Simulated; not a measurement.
A set of 12 reactions (ligand exchange), with CCSD(T)/CBS values in kJ/mol:

| reaction | ΔE |
| --- | --- |
| `[OH][GaH][SiH2]F` + CH₃OH → `C[O][GaH][OH]` + `F[SiH3]` | -56.1 |
| `[SiH3][SiH2]O[SiH2]S` + H₂S → `S[SiH2]S` + `O[SiH2][SiH3]` | 61.7 |
| `[BH2][Ga]([OH])[F]` + `[NH2][AlH][Cl]` → `B[NH][AlH][Cl]` + `[OH][GaH][F]` | -119.8 |
| `C[SiH](O)[SnH3]` + H₂S → `[SH][SnH3]` + `C[SiH2]O` | -39.8 |
| `BB(C)BCl` + HI → `BB(C)I` + `BCl` | -95.7 |
| `N[SiH](O)[SiH2]F` + H–F → `N[SiH](F)[SiH2]F` + H₂O | -47.3 |
| `C=C[Si@H](Cl)C#C[Si@H](C)Cl` + `S[SiH2]Cl` → `C=C[SiH](Cl)S[SiH2]Cl` + `C#C[SiH](C)Cl` | -35.6 |
| `C=[CH][In]([Cl])[Cl]` + `N=C=O` → `O=C=[N][In]([Cl])[Cl]` + `C=C` | -54.6 |
| `C=C[SiH](F)OC` + HBr → `C=C[SiH](F)Br` + CH₃OH | 10.4 |
| `BOC[SiH2]C` + HBr → `BOC[SiH2]Br` + CH₄ | -103.3 |
| `[OH][In]([F])[SH]` + HBr → `[OH][In]([F])[Br]` + H₂S | -34.6 |
| `B[CH]([GeH3])Br` + `O[SiH3]` → `[SiH3][O][GeH3]` + `BCBr` | -48.2 |

Program: an electronic-structure code. Geometries: PBE0-D4/def2-TZVP. ΔE: electronic, gas phase. CCSD(T)/CBS adds triple-zeta CCSD(T) − MP2 to the extrapolated MP2 energy (def2 sets, frozen cores). This one scheme is used for every species. Functionals use def2-TZVPP. B3LYP here is the variant with VWN-RPA as its local correlation; programs differ in this. Elements past krypton have def2 core potentials. For Br, Ga, Ge, I, In, Sn outer-core shells are correlated without core-valence functions, which leaves a few kJ/mol of doubt a bond. Scalar relativity is left out up to krypton. One conformer a species, not always the lowest. Close contacts that the SMILES don't draw, and that count in the energies: H···Al 1.99 Å in `B[NH][AlH][Cl]`; I···B 2.66 Å in `BB(C)I`; Br···B 2.32 Å in `BCBr`.

Problem. Give the mean, mean absolute and largest difference (level minus CCSD(T)/CBS, kJ/mol) for: PBE-D4, r2SCAN-D4, B3LYP-D4, ωB97X-V, PBE0, B3LYP, MP2/def2-TZVPP, SCS-MP2/def2-TZVPP, CCSD/def2-TZVPP, HF/def2-QZVPP, MP2/def2-QZVPP, HF/CBS(def2), MP2/CBS(def2), CCSD/CBS(def2). (Best estimate.)

Solution. Computed: 
```json
{"level": "PBE-D4", "mean": "2.9", "mean absolute": "8.1", "largest": "20.1"}
{"level": "r2SCAN-D4", "mean": "0.1", "mean absolute": "3.6", "largest": "-10.5"}
{"level": "B3LYP-D4", "mean": "2.6", "mean absolute": "3.6", "largest": "12.0"}
{"level": "ωB97X-V", "mean": "1.2", "mean absolute": "2.6", "largest": "14.7"}
{"level": "PBE0", "mean": "1.1", "mean absolute": "6.4", "largest": "16.2"}
{"level": "B3LYP", "mean": "2.5", "mean absolute": "5.9", "largest": "17.9"}
{"level": "MP2/def2-TZVPP", "mean": "-2.3", "mean absolute": "4.1", "largest": "-13.7"}
{"level": "SCS-MP2/def2-TZVPP", "mean": "-1.4", "mean absolute": "4.3", "largest": "-15.1"}
{"level": "CCSD/def2-TZVPP", "mean": "1.9", "mean absolute": "4.0", "largest": "9.3"}
{"level": "HF/def2-QZVPP", "mean": "-2.9", "mean absolute": "15.0", "largest": "-21.9"}
{"level": "MP2/def2-QZVPP", "mean": "-3.2", "mean absolute": "4.1", "largest": "-13.1"}
{"level": "HF/CBS(def2)", "mean": "-3.0", "mean absolute": "15.1", "largest": "-22.0"}
{"level": "MP2/CBS(def2)", "mean": "-3.6", "mean absolute": "4.6", "largest": "-14.8"}
{"level": "CCSD/CBS(def2)", "mean": "0.6", "mean absolute": "2.0", "largest": "5.5"}
```

The largest T1 diagnostic in the set is 0.018, for `N=C=O` (customary mark 0.02).

CCSD(T)/CBS is a level of theory with its own doubt, and the functionals carry their triple-zeta basis error, so these figures describe this set and don't rank the functionals.

Wall times of runs on species here (2 to 17 atoms): PBE-D4/def2-TZVPP single point (43 runs), 0.2 to 7 s each on 2 to 4 threads, plus one NVIDIA H100 GPU for 3 of the runs; B3LYP-D4/def2-TZVPP single point (43 runs), 0.25 to 11 s each on 2 to 4 threads, plus one NVIDIA H100 GPU for 3 of the runs; wB97X-V/def2-TZVPP single point (43 runs), 0.4 to 14 s each on 2 to 4 threads, plus one NVIDIA H100 GPU for 3 of the runs; CCSD(T)/def2-QZVPP single point (14 runs), 0.75 to 87 s each on 2 threads, plus one NVIDIA H100 GPU for 4 of the runs; CCSD(T)/def2-TZVPP single point (43 runs), 0.25 s to 16 min each on 2 to 4 threads, plus one NVIDIA H100 GPU for 7 of the runs; PBE0-D4/def2-TZVP vibrational analysis (33 runs), 0.8 s to 3.7 min each on 2 to 4 threads, plus one NVIDIA H100 GPU for 2 of the runs. They ran on various AMD EPYC, Arm Neoverse and Intel Xeon processors (where recorded). Some hosts and some GPUs were shared, and the program was a development build.
